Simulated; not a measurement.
Input file:

```yaml
crystal:
  periodic: [false, false, false]
  atoms:
    - { symbol: Mo, position_ang: [0.0, 0.0, 0.0] }
    - { symbol: Cl, position_ang: [0.0, 0.0, 2.56] }
    - { symbol: F, position_ang: [1.77, 0.0, 0.0] }
    - { symbol: F, position_ang: [0.0, 1.77, 0.0] }
    - { symbol: F, position_ang: [-1.77, 0.0, 0.0] }
    - { symbol: F, position_ang: [0.0, -1.77, 0.0] }
    - { symbol: Cl, position_ang: [0.0, 0.0, -2.31] }
    - { symbol: H, position_ang: [0.0, 0.0, 4.23] }
magnetization:
  spin_polarized: true
  initial_magnetization: 1
basis:
  gaussian: { orbitals: def2-SVP }
hamiltonian:
  xc: pbe
relax:
  f_tol: 0.15
  max_steps: 25
  restrain:
    - { distance: [1, 7], at: 2.57, k: 30.0 }
    - { distance: [0, 1], at: 2.31, k: 30.0 }
```

Command:

```bash
$ dft run input.yaml --threads 4 --pin off --max-ram 5120MiB --backend cpu --events-out ev --progress --plain --runs-dir out
```

Hardware: 4 threads of Arm Neoverse V1, on a shared host.

**Question.** Roughly how long does this run take, and how much memory?

**Answer.** 81 s, with a peak of 0.38 GiB, for 6 ionic steps.
